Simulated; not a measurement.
Reactions of CH₁₀AlNSi₂ (`[CH3][Al]([NH2])[SiH2][SiH3]`).

Calculated with an electronic-structure code (gas phase, PBE0-D4/def2-TZVP geometries, no zero-point term in ΔE). CBS: MP2 limit from def2 TZ/QZ plus the TZ coupled-cluster correction, frozen cores. This one scheme is used for every species, atoms too. Functionals use def2-TZVPP. No spin–orbit coupling; open shells (•) take unrestricted orbitals. Spin–orbit coupling would lower the free atoms: a little for Al, C, Si. For Br, Ge outer-core shells are correlated without core-valence functions, so the limit isn't a true one: a few kJ/mol of doubt a bond, and 10 to 20 or more in all where bonds break to atoms. Scalar relativity is left out up to krypton. Each species was taken in one conformer, which may not be the lowest.

| reaction | CCSD(T)/CBS(def2) (kJ/mol) |
| --- | --- |
| `[CH3][Al]([NH2])[SiH2][SiH3]` + `S[S][GeH3]` → `[SiH3][SiH2][S][GeH3]` + `[CH3][Al]([NH2])[SH]` | ? |
| `[CH3][Al]([NH2])[SiH2][SiH3]` + NH₃ → `[CH3][Al]([NH2])[NH2]` + `[SiH3][SiH3]` | ? |
| `[CH3][Al]([NH2])[SiH2][SiH3]` + `N[SiH](O)S` → `N[SiH](O)[SiH2][SiH3]` + `[CH3][Al]([NH2])[SH]` | -30 |
| `[CH3][Al]([NH2])[SiH2][SiH3]` + HBr → `[CH3][Al]([NH2])[Br]` + `[SiH3][SiH3]` | -157 |
| `[CH3][Al]([NH2])[SiH2][SiH3]` → Al• + C• + 10 H• + N• + 2 Si• | ? |
| `[CH3][Al]([NH2])[SiH2][SiH3]` → `C[SiH]([SiH3])[NH][AlH2]` | -31 |
| `[CH3][Al]([NH2])[SiH2][SiH3]` + `CNBN` → `[NH2][Al]([NH2])[SiH2][SiH3]` + `CBNC` | -6 |
| `[CH3][Al]([NH2])[SiH2][SiH3]` + `NC#CN` → `NC#C[SiH2][SiH3]` + `[CH3][Al]([NH2])[NH2]` | -185 |
| `[CH3][Al]([NH2])[SiH2][SiH3]` + `FB(F)Br` → `FB([SiH3])Br` + `[CH3][Al]([NH2])[SiH2]F` | 52 |
| `[CH3][Al]([NH2])[SiH2][SiH3]` + H₂O → `[CH3][Al]([NH2])[OH]` + `[SiH3][SiH3]` | -118 |

**Question.** Fill in the missing values. (Estimate.)

**Answer.** Computed: `[CH3][Al]([NH2])[SiH2][SiH3]` + `S[S][GeH3]` → `[SiH3][SiH2][S][GeH3]` + `[CH3][Al]([NH2])[SH]`: -204.6 kJ/mol; `[CH3][Al]([NH2])[SiH2][SiH3]` + NH₃ → `[CH3][Al]([NH2])[NH2]` + `[SiH3][SiH3]`: -68.8 kJ/mol; `[CH3][Al]([NH2])[SiH2][SiH3]` → Al• + C• + 10 H• + N• + 2 Si•: +4831.4 kJ/mol.

Largest T1 diagnostic: 0.018, for Al•.

Wall times of runs on species here (2 to 15 atoms): PBE0-D4/def2-TZVPP single point (22 runs), 0.2 to 11 s each on 2 to 4 threads, plus one NVIDIA H100 GPU for 3 of the runs; PBE0-D4/def2-TZVP relaxation (22 runs), 0.8 s to 3.3 min each on 2 to 4 threads, plus one NVIDIA H100 GPU for 3 of the runs; CCSD(T)/def2-TZVPP single point (22 runs), 0.3 s to 5 min each on 2 to 4 threads, plus one NVIDIA H100 GPU for 4 of the runs; PBE0-D4/def2-TZVP vibrational analysis (17 runs), 0.8 s to 3.5 min each on 2 to 4 threads. They ran on various AMD EPYC, Arm Neoverse and Intel Xeon processors (where recorded). Some hosts and some GPUs were shared, and the program was a development build.
